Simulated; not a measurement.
A series at Si: from `FC(F)(F)O[SiH](OC(F)(F)F)OC(F)(F)F`, ligands are replaced one by one, each step taking up H₂ and setting free `OC(F)(F)F`; n counts the steps. PBE0-D4/def2-TZVP geometries. Each molecule was computed in one conformer, which needn't be the lowest.

CBS adds triple-zeta CCSD(T) − MP2 to the MP2 limit, frozen cores; atoms without spin–orbit coupling. 

| n | molecule | atomization energy, CCSD(T)/CBS (kJ/mol) |
| --- | --- | --- |
| 0 | `FC(F)(F)O[SiH](OC(F)(F)F)OC(F)(F)F` | ? |
| 1 | `FC(F)(F)O[SiH2]OC(F)(F)F` | 5361.9 |
| 2 | `FC(F)(F)O[SiH3]` | 3354.5 |
| 3 | SiH₄ | 1362.7 |

Q: By hand: fit a straight line y = ȳ + b (n − n̄) to the 3 given rows and predict n = 0.

A: n̄ = 2.000, ȳ = 3359.70; Σ(n − n̄)(y − ȳ) = -3999.20, Σ(n − n̄)² = 2.000, so b = -1999.60 kJ/mol a step. Prediction: 3359.70 + (-1999.60) × (-2.000) = 7358.9 kJ/mol.

Q: By hand: compare with the computed value, 7367.5 kJ/mol, and give the steps along the whole series.

A: The line misses by 8.6 kJ/mol (computed minus predicted). Steps: -2005.6, -2007.4, -1991.8 kJ/mol.

The steps differ by up to 15.6 kJ/mol, small against a whole step but well beyond the method's doubt, so the ligands' effects don't simply add. The miss is 0.1 % of the series' range. The energies themselves are unsure by some kJ/mol a bond, though much of that is common to the series.

Wall times of runs on species here: PBE0-D4/def2-TZVP vibrational analysis (3 runs), 9 s to 2.3 min each. They ran on 2 to 4 threads of AMD EPYC 7R13 or Arm Neoverse V1 (where recorded), plus one NVIDIA H100 GPU for one of the runs. Some shared hosts and GPUs; development build.
